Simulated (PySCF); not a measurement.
**CH5GaO2**

The system: CH5GaO2, a small molecule; neutral, singlet. The structure, one conformer, was relaxed in the gas phase by PBE0-D3(BJ)/def2-SVP. No frequency run checks that it is a minimum.

SMILES: [CH3][Ga]([OH])[OH]

```
atom   x (Å)   y (Å)   z (Å)
  O1  -1.763   0.664   1.002
 Ga2  -0.253  -0.078   0.417
  O3   0.390  -1.267   1.589
  C4   0.517   0.422  -1.300
  H5  -2.028   0.336   1.868
  H6   1.206  -1.704   1.327
  H7  -0.262   0.390  -2.076
  H8   0.896   1.454  -1.244
  H9   1.343  -0.241  -1.592
```

Shieldings: GIAO PBE0/pcSseg-2. Shifts are against computed references at the same level: C TMS (σ 184.1 ppm), H TMS (σ 31.24 ppm). Core levels by delta-SCF with SCAN, pcX-2 on the ionised atom and pcseg-1 elsewhere, spin-free X2C; from the vacuum level, for chosen atoms.

(1) Give the shieldings and core levels atom by atom.

(2) By CAM-B3LYP/def2-SVPD (TDDFT singlets, Tamm-Dancoff triplets, ionisation by delta-SCF), where does absorption start, and what does vertical ionisation take?

## Answers

(1) 
| atoms | bonded to | σ (ppm) | δ (ppm) | core level (eV) |
| --- | --- | --- | --- | --- |
| O1 | 1 Ga + 1 H | 273.3 | - | 1s 537.62 |
| Ga2 | 1 C + 2 O | 1367.7 | - | - |
| O3 | 1 Ga + 1 H | 253.6 | - | 1s 537.66 |
| C4 | 1 Ga + 3 H | 196.3 | -12.2 | 1s 290.59 |
| H5 | 1 O | 29.61 | 1.63 | - |
| H6 | 1 O | 29.38 | 1.87 | - |
| H7 H8 H9 | 1 C | 31.17 | 0.08 | - |

Values are those of this one static structure, with the three H of a rotating XH3 group averaged; atoms that internal rotation interchanges would show their mean in an NMR spectrum.

(2) The first singlet with intensity lies at 7.11 eV (f 0.172); what lies below it is dark. The lowest singlet lies at 6.77 eV (f 0.000), the strongest of the first 6 at 7.11 eV (f 0.172), the lowest triplet at 6.42 eV; vertical ionisation takes 11.10 eV.

Shieldings and excitations lack spin-orbit coupling, which matters at and next to atoms heavier than Zn.

Timing: 3 timed runs behind this (inputs of 9 atoms) needed 16 s to 2 min of wall time each, on one thread of Intel Xeon Platinum 8259CL. Of these: PBE0/pcSseg-2 NMR shielding, 36 s; TDDFT CAM-B3LYP/def2-SVPD, 2 min. This isn't a like-for-like benchmark. The hosts were shared, so the times are rough.
